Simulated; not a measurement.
Input (wB97X/def2-TZVPD):

Input:
```yaml
crystal:
  periodic: [false, false, false]
  atoms:
    - {symbol: Ti, position_ang: [-0.14204594, -0.27513612, -0.22781313]}
    - {symbol: O, position_ang: [1.25804129, 0.57469520, -0.58656583]}
    - {symbol: O, position_ang: [-0.86741496, 0.18192914, 1.21305193]}
basis:
  gaussian:
    orbitals: def2-TZVPD
hamiltonian:
  xc: {name: wB97X}
total_charge: -1
magnetization: {spin_polarized: true, initial_magnetization: 1}
```

Output:

```
WARN dft: RAYON_NUM_THREADS=1 ignored (pool sized by the plan → 1); use --threads N
Functional definition: wB97X
integrals: 0.07 GiB planned
839 factors; their error is unknown
integrals: 0.10 GiB planned
208 factors; integrals over basis functions are off by at most 4.3e-5 eV
mean field: 0.78 GiB planned
mean field evaluation 1: about -27204.0925 eV, gradient 4.1e1 eV
mean field evaluation 2: about -27091.2334 eV, gradient 2.2e2 eV
mean field evaluation 4: about -27211.3771 eV, gradient 7.6e0 eV
mean field evaluation 8: about -27211.6462 eV, gradient 2.0e-1 eV
mean field evaluation 16: about -27211.7311 eV, gradient 1.6e-2 eV
mean field evaluation 32: about -27211.0921 eV, gradient 6.8e0 eV
mean field -27211.73111094 eV, -1000.0126735531 hartree, gradient 1.7e-5 eV, S^2 0.751305; 3 other end points of the search recorded, 0 dependent functions left out
reference -27211.73110371 eV, -1000.0126732874 hartree; 20, 19 occupied and 108, 109 virtual orbitals, 839 factors
Total energy: -27211.73110371 eV, -1000.0126732874 hartree
```
